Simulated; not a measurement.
`CO[Si](C)(N)F` + H₂ → `CO[SiH](N)F` + CH₄  (hydrogenolysis of the Si–C bond)

Computed with an electronic-structure code on PBE0-D4/def2-TZVP structures; ΔE is electronic, products minus reactants. CBS: MP2 limit from def2 TZ/QZ plus the TZ coupled-cluster correction, frozen cores. This one scheme is used for every species. One conformer a species, not always the lowest.

| species | CCSD(T)/CBS(def2) energy (Eh) |
| --- | --- |
| `CO[Si](C)(N)F` | -599.83662 |
| H₂ | -1.17544 |
| `CO[SiH](N)F` | -560.55584 |
| CH₄ | -40.46206 |

Question: Work out ΔE.

Answer: ΔE = (-560.55584) + (-40.46206) − (-599.83662) − (-1.17544) = -0.00584 Eh = -15.3 kJ/mol.

Largest T1 diagnostic among the species: 0.011.

The D4 term adds +10.9 kJ/mol with B3LYP and +6.1 kJ/mol with PBE0; it sums over pairs of atoms, weighted by their polarisabilities, and B3LYP, whose exchange is more repulsive, gets the larger term. In def2-TZVPP, CCSD(T) changes the Hartree–Fock value by +22.9 kJ/mol (the triples alone add +4.0 kJ/mol) and MP2 changes it by +26.2 kJ/mol.

B3LYP here is the variant with VWN-RPA as its local correlation; programs differ in this.

Wall-clock times of runs on species here: PBE0-D4/def2-TZVP relaxation (4 runs), 0.15 to 44 s each. They ran on 2 to 4 threads of AMD EPYC 7R13 (where recorded), plus one NVIDIA H100 GPU for one of the runs. Some shared hosts and GPUs; development build.
